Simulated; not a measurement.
Results of a calculation; reference values are marked as such.
All-electron atom: Yb II in [Xe] 4f14 7s1 (not the ground configuration). Level of theory: Dirac Kohn-Sham, SOGGA, spin-unpolarised, spherical densities, finite nucleus; Fermi nuclear charge, rms radius 5.3108 fm (a radial shooting solver on a logarithmic mesh with Libxc functionals).

Radial electron density D(r) = 4 pi r^2 rho(r):

r (bohr)  D(r) (e/bohr)
0.001382          10.13
0.001635          13.05
0.001918          16.52
0.002269          21.00
0.002684          26.45
0.00315           32.63
0.003727          40.18
0.004373          48.33
0.005173          57.70
0.006071          67.05
0.007181          76.75
0.008495          85.54
0.009969          92.23
0.01179           96.61
0.01384           97.76
0.01637           95.86
0.01921           92.05
0.02273           87.93
0.02688           86.41
0.03155           89.65
0.03732           98.67
0.04379           110.7
0.0518            122.0
0.06079           126.2
0.07191           120.9
0.08507           108.6
0.09983           98.54
0.1181            97.70
0.1386            106.0
0.1639            113.9
0.1924            108.6
0.2276            87.75
0.2692            64.51
0.3159            54.63
0.3737            58.83
0.4386            64.96
0.5188            61.67
0.6088            49.05
0.7202            33.83
0.8519            22.98
0.9997            17.18
1.183             13.28
1.388             9.846
1.642             6.317
1.927             3.554
2.279             1.647
2.696            0.6513
3.164            0.2279
3.742           0.05344
4.392           0.02095
5.195           0.07541
6.097            0.1571
7.212            0.2023
8.531            0.1652
10.01           0.08314
11.84           0.02627
13.9           0.005526
16.44         0.0006278

D(r) has 5 maxima, at r = 0.0136, 0.0603, 0.168, 0.456, 7.33 bohr, and minima at 0.0262, 0.110, 0.324, 4.29 bohr, inside which lie 2.02, 11.15, 29.77, 68.09 electrons.

Time and hardware: the calculation behind this took 0.31 s of wall time on one thread (processor not recorded).
